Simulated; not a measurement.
The numbers below are computed, except where a source is named.
The copper ion Cu3+, configuration [Ar] 3d7.75 4s0.25 (fractional occupations, a model configuration). Level of theory: Dirac Kohn-Sham, LDA (Slater exchange, Perdew-Wang correlation), spin-unpolarised, spherical densities, point nucleus; open shells are shared between the two j in proportion to 2j + 1 (a radial shooting solver on a logarithmic mesh with Libxc functionals).

Unscreened Slater integrals over Kohn-Sham orbitals (eV). Large and small components are both included.

F0(4s1/2,4s1/2): 12.028
F0(4s1/2,3d5/2): 15.058
G2(4s1/2,3d5/2): 1.7569
F0(4s1/2,3d3/2): 15.068
G2(4s1/2,3d3/2): 1.7397
F0(4s1/2,3p3/2): 15.305
G1(4s1/2,3p3/2): 1.1100
F0(3d5/2,3d5/2): 29.679
F2(3d5/2,3d5/2): 13.800
F4(3d5/2,3d5/2): 8.5970
F0(3d5/2,3d3/2): 29.756
F2(3d5/2,3d3/2): 13.834
G2(3d5/2,3d3/2): 13.819
G4(3d5/2,3d3/2): 8.6093
F0(3d5/2,3p3/2): 31.284
F2(3d5/2,3p3/2): 14.810
G1(3d5/2,3p3/2): 18.242
G3(3d5/2,3p3/2): 11.108
F0(3d3/2,3d3/2): 29.834
F2(3d3/2,3d3/2): 13.869
F0(3d3/2,3p3/2): 31.368
F2(3d3/2,3p3/2): 14.848
G1(3d3/2,3p3/2): 18.273
G3(3d3/2,3p3/2): 11.129
F0(3p3/2,3p3/2): 33.311
F2(3p3/2,3p3/2): 16.627

Run time: the run behind this needed 0.09 s of wall time on one thread (processor not recorded).
